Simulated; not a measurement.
Born–Oppenheimer molecular dynamics of BF$_{3}$H$_{2}$ (6 atoms, charge 0, multiplicity 1). It starts at the highest image of a converged band. Of that band: Neighbouring images differ by up to 2.2 eV, so the band resolves the path poorly. A vibrational analysis at the climbing image gives one clearly imaginary mode, 1771i cm⁻¹: a first-order saddle point.

Level of theory: RHF/def2-SVP.

- ensemble: NVE (velocity Verlet)
- time step: 0.5 fs
- steps asked: 200
- starting velocities drawn for: 100 K
- seed: 6018

First frame:

```xyz
6
Properties=species:S:1:pos:R:3
B 0.013 -0.252 0.016
F 0.016 0.083 1.550
F 1.138 0.130 -0.540
F -1.135 0.082 -0.524
H 0.046 -1.555 0.366
H 0.033 -1.014 1.266
```

Task: What does the run give?

Result: All steps were run.

```
steps done                                               : 200
time covered                                             : 100 fs
mean temperature over the second half                    : 2733 K
spread of the potential energy over the second half      : 10.4 meV per atom
mean potential energy of the second half above the start : -226.9 meV per atom
```

The conserved energy stayed within 0.24 meV per atom of its start (net change 0.026 meV per atom), so the integration is sound. The kinetic energy rose, since the run started high on the potential surface and went downhill. It ends in pieces (BF2H + FH), so much of that is their flight and rotation, not heat. A run of 0.1 ps of so small a system gives no equilibrium averages. The orbitals stay closed-shell, which can raise the energy where a bond breaks towards radicals; this wasn't checked here.

Task: What happens to the structure?

Result: Between its relaxed ends the band would form B1–H5, F2–H6 and break B1–F2, H5–H6. These pairs go: B1–H5 1.35 → 1.18 Å, F2–H6 1.13 → 0.94 Å, B1–F2 1.57 → 4.60 Å, H5–H6 1.05 → 6.68 Å. In the last frame they stand as after the step (other bonds may differ from the relaxed reactants and products). It ends as BF2H + FH. Pairs count as bonded within 1.25 times the sum of covalent radii (0.12 Å more for H–H). The details hang on the random start.

Task: How do temperature and energy run in time?

Result: 
| time (fs) | T (K) | potential energy less start (eV) | conserved less start (meV/atom) |
| --- | --- | --- | --- |
| 0 | 100 | 0.000 | 0.00 |
| 8 | 176 | -0.039 | 0.05 |
| 16 | 1630 | -0.792 | -0.07 |
| 24 | 2523 | -1.253 | -0.06 |
| 32 | 2567 | -1.275 | 0.04 |
| 40 | 2796 | -1.394 | 0.02 |
| 48 | 2960 | -1.479 | -0.05 |
| 56 | 2600 | -1.292 | 0.05 |
| 64 | 2853 | -1.424 | -0.13 |
| 72 | 2659 | -1.324 | -0.12 |
| 80 | 2772 | -1.383 | -0.17 |
| 88 | 2561 | -1.273 | -0.10 |
| 96 | 2870 | -1.432 | -0.02 |

Run time: 2 min on 1 thread of Arm Neoverse V1 (shared host), peak memory 0.1 GiB.
